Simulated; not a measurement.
The numbers below are computed, except where a source is named.
Cl+, configuration [Ne] 3s2 3p4. Code: a radial shooting solver on a logarithmic mesh with Libxc functionals. Model: Dirac Kohn-Sham, BLYP, spin-unpolarised, spherical densities, point nucleus; open shells fill j = l - 1/2 first.

Radial electron density D(r) = 4 pi r^2 rho(r):

```
   r/bohr * D(r) (the largest magnitude, 19.7, reaches the edge; | marks zero)
  0.00539 |  *
 0.006908 |   *
 0.008781 |      *
  0.01116 |         *
  0.01419 |             *
  0.01804 |                   *
  0.02293 |                           *
  0.02939 |                                    *
  0.03736 |                                            *
   0.0475 |                                                   *
  0.06038 |                                                      *
  0.07676 |                                                    *
  0.09758 |                                             *
    0.124 |                                       *
    0.159 |                                    *
   0.2021 |                                         *
   0.2569 |                                                  *
   0.3266 |                                                     *
   0.4151 |                                             *
   0.5278 |                             *
   0.6763 |               *
   0.8597 |         *
    1.093 |          *
    1.389 |           *
    1.766 |        *
    2.245 |    *
    2.877 | *
    3.658 *
     4.65 *
    5.911 *
```

D(r) has 3 maxima, at r = 0.0618, 0.314, 1.29 bohr, and minima at 0.152, 0.895 bohr, inside which lie 2.18, 10.37 electrons.

Run time: the calculation behind this took 0.05 s on one thread (processor not recorded).
